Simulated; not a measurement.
## Ligand exchange: C4H9NO + Cd(CH3)(OH) → C4H8O2 + Cd(CH3)(NH2)

Species: C4H9NO (butyramide) `CCCC(N)=O`, singlet; Cd(CH3)(OH), singlet; C4H8O2 (butyric acid) `CCCC(=O)O`, singlet; Cd(CH3)(NH2), singlet. The partners trade NH2 for OH: C–NH2 and Cd–OH bonds give way to C–OH and Cd–NH2.

Shapes, held fixed at every level: PBE0-D4/def2-TZVP. Flexible molecules stand in one conformer, not always the lowest. Programs: an electronic-structure code. Electronic energies: no zero-point or thermal term.

| level | kind | ΔE (kJ/mol) | less CCSD(T)/def2-TZVPP |
| --- | --- | --- | --- |
| HF/def2-TZVPP | Hartree–Fock | +26.6 | +8.1 |
| r2SCAN-D4/def2-TZVPP | meta-GGA | +27.3 | +8.8 |
| B3LYP-D4/def2-TZVPP | global hybrid | +28.3 | +9.8 |
| PBE0-D4/def2-TZVPP | global hybrid | +25.5 | +7.0 |
| wB97M-V/def2-TZVPP | range-separated hybrid | +22.6 | +4.1 |
| wB97X-V/def2-TZVPP | range-separated hybrid | +24.3 | +5.8 |
| B2PLYP/def2-TZVPP | double hybrid | +26.3 | +7.8 |
| CCSD(T)/def2-TZVPP | coupled cluster or CI | +18.5 | 0.0 |

The highest level, CCSD(T)/def2-TZVPP, gives ΔE = +18.5 kJ/mol; the levels span +18.5 to +28.3. The column of differences is taken from that level and isn't an error. No measured value is set beside it here. For atoms past krypton def2 sets carry core potentials with scalar relativity. Outer-core shells of Cd are correlated in most correlated rows, in sets that cover them unevenly. CCSD(T)/def2-TZVPP lies outside the range of all other levels here, so it shouldn't be taken on trust.

Cost: 29 timed runs behind this (inputs of 7 to 15 atoms) took 1.1 s to 2 min of wall time each (median 3.2 s), on 2 to 4 threads of AMD EPYC 7R13 or Arm Neoverse V2 (where recorded), plus one NVIDIA H100 GPU for 15 of the runs. Some hosts and some GPUs were shared, so the times are rough. The program was a development build.
